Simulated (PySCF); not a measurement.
## Telling settings apart by their effects on PBE0/def2-TZVP results

PySCF (NMR shieldings with GIAOs, density fitting), isolated neutral molecules in closed-shell states, PBE0-D3(BJ)/def2-SVP geometries kept fixed through all settings. All basis functions are spherical. Starting from PBE0/def2-TZVP, one thing was changed at a time: the basis to STO-3G, the basis to cc-pVDZ, the basis to pcSseg-0, the basis to 6-311+G(2d,p).

Changes against PBE0/def2-TZVP in 5 molecules:

| molecule | changed to | HOMO energy (eV) | mean 13C shielding (ppm) | mean 1H shielding (ppm) |
| --- | --- | --- | --- | --- |
| O=C=C(Cl)/C=C/[SiH3] | STO-3G | +2.60 | +69.3 | +2.92 |
| O=C=C(Cl)/C=C/[SiH3] | cc-pVDZ | +0.15 | +14.7 | +0.11 |
| O=C=C(Cl)/C=C/[SiH3] | pcSseg-0 | -0.12 | -1.3 | +1.51 |
| O=C=C(Cl)/C=C/[SiH3] | 6-311+G(2d,p) | -0.02 | -0.3 | +0.03 |
| C=C([SiH3])C(Cl)=C=O | STO-3G | +2.53 | +69.4 | +2.71 |
| C=C([SiH3])C(Cl)=C=O | cc-pVDZ | +0.16 | +14.7 | +0.07 |
| C=C([SiH3])C(Cl)=C=O | pcSseg-0 | -0.10 | -1.5 | +1.25 |
| C=C([SiH3])C(Cl)=C=O | 6-311+G(2d,p) | -0.03 | -0.1 | +0.04 |
| Cl[Si@H]1C=CC=CO1 | STO-3G | +2.41 | +76.9 | +1.94 |
| Cl[Si@H]1C=CC=CO1 | cc-pVDZ | +0.10 | +16.5 | +0.08 |
| Cl[Si@H]1C=CC=CO1 | pcSseg-0 | -0.27 | +3.0 | +1.26 |
| Cl[Si@H]1C=CC=CO1 | 6-311+G(2d,p) | -0.03 | +1.3 | +0.04 |
| C=C([SiH2]F)SC | STO-3G | +3.07 | +63.9 | +2.66 |
| C=C([SiH2]F)SC | cc-pVDZ | +0.10 | +13.9 | -0.01 |
| C=C([SiH2]F)SC | pcSseg-0 | -0.17 | +4.9 | +1.21 |
| C=C([SiH2]F)SC | 6-311+G(2d,p) | -0.03 | +0.8 | -0.01 |
| O=C1[SiH2]CC=C1Cl | STO-3G | +2.94 | +82.1 | +2.18 |
| O=C1[SiH2]CC=C1Cl | cc-pVDZ | +0.18 | +15.6 | +0.07 |
| O=C1[SiH2]CC=C1Cl | pcSseg-0 | -0.15 | +2.6 | +1.28 |
| O=C1[SiH2]CC=C1Cl | 6-311+G(2d,p) | -0.05 | +1.3 | +0.01 |

For `FC(F)C#C[SiH3]` the PBE0/def2-TZVP run gave HOMO energy -8.62 eV, mean 13C shielding 85.8 ppm, mean 1H shielding 26.58 ppm. The changed runs lost their labels:

| run | HOMO energy (eV) | mean 13C shielding (ppm) | mean 1H shielding (ppm) |
| --- | --- | --- | --- |
| A | -8.83 | 86.4 | 27.79 |
| B | -5.60 | 157.3 | 30.18 |
| C | -8.65 | 86.8 | 26.59 |
| D | -8.46 | 101.0 | 26.64 |

**Question.** Which run belongs to which change?

**Answer.** A: pcSseg-0; B: STO-3G; C: 6-311+G(2d,p); D: cc-pVDZ.

```tsv
run	change of HOMO energy (eV), here / mean of the others	change of mean 13C shielding (ppm), here / mean of the others	change of mean 1H shielding (ppm), here / mean of the others	next best match
A	-0.21 / -0.16	+0.6 / +1.5	+1.21 / +1.30	6-311+G(2d,p)
B	+3.02 / +2.71	+71.5 / +72.3	+3.60 / +2.48	cc-pVDZ
C	-0.03 / -0.03	+1.0 / +0.6	+0.01 / +0.02	cc-pVDZ
D	+0.16 / +0.14	+15.2 / +15.1	+0.06 / +0.06	6-311+G(2d,p)
```

Each run is given to the change whose mean effect on the other molecules lies nearest, every quantity measured in units of its scatter between molecules.

**Question.** Would one quantity have been enough? Give each run to the change with the nearest mean effect on that quantity alone.

**Answer.** HOMO energy: 4 of 4 runs rightly; mean 1H shielding: 4 of 4 runs rightly; mean 13C shielding: 3 of 4 runs rightly.

Only sets that this rule tells apart clearly are shown.

Wall-clock times with 10 to 13 atoms in the input: PBE0/STO-3G NMR shielding (6 runs), 2.7 to 5.2 s each; PBE0/pcSseg-0 NMR shielding (6 runs), 4.7 to 9.5 s each; PBE0/cc-pVDZ NMR shielding (6 runs), 8.7 to 22 s each; PBE0/6-311+G(2d,p) NMR shielding (6 runs), 18 to 56 s each; PBE0/def2-TZVP NMR shielding (6 runs), 23 to 53 s each. They ran on one thread of various Arm Neoverse and Intel Xeon processors. Each time covers all that its run computed. The hosts were shared, so the times are rough.
